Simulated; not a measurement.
Species: Es LI. Configuration: [Kr] 4d10 4f3. Calculated with a radial shooting solver on a logarithmic mesh with Libxc functionals: non-relativistic Kohn-Sham, r2SCAN, spin-polarised, spherical densities, point nucleus; open shells are filled with parallel spins first (spin-orbit coupling, left out, can overturn this in heavy ions); meta-GGA in the generalised Kohn-Sham scheme; relativity is left out, which matters for an element this heavy.

Normalised radial functions P(r) = r R(r), r in bohr:

```
   r/bohr * 4s up, o 4p up, + 4d up (the largest magnitude, 2.19, reaches the edge; | marks zero, & curves that meet)
 0.001831                             &  *
 0.002365                             &   *
 0.003055                             +o   *
 0.003946                             +o    *
 0.005097                             +o     *
 0.006584                             + o    *
 0.008505                             +  o   *
  0.01099                             +    o*
  0.01419                             |+  *  o
  0.01833                             |*+      o
  0.02368                         *   |  +       o
  0.03083                    *        |    +      o
  0.03983                 *           |       + o
  0.05145                   *         |    o      +
  0.06646                          &  |              +
  0.08585                 o           |       *       +
   0.1109            o                |            +  *
   0.1433                  o          | +           *
   0.1851                 +          *|   o
    0.239     +   *                   |                    o
   0.3088  *+                         |                          o
   0.3989         * +                 |                   o
   0.5152                    *+       |        o
   0.6656                           & | o
   0.8597                             &
    1.111                             &
    1.435                             &
```

4s up: eigenvalue -3441.1 eV, 3 radial nodes at r = 0.0194, 0.0721, 0.182 bohr, <r> = 0.311 bohr, 90 % of the charge inside 0.439 bohr. 4p up: eigenvalue -3296.8 eV, 2 radial nodes at r = 0.0614, 0.174 bohr, <r> = 0.307 bohr, 90 % of the charge inside 0.437 bohr. 4d up: eigenvalue -3034.5 eV, 1 radial node at r = 0.150 bohr, <r> = 0.295 bohr, 90 % of the charge inside 0.429 bohr.

Cost: the run behind this took 0.21 s on one thread (processor not recorded).
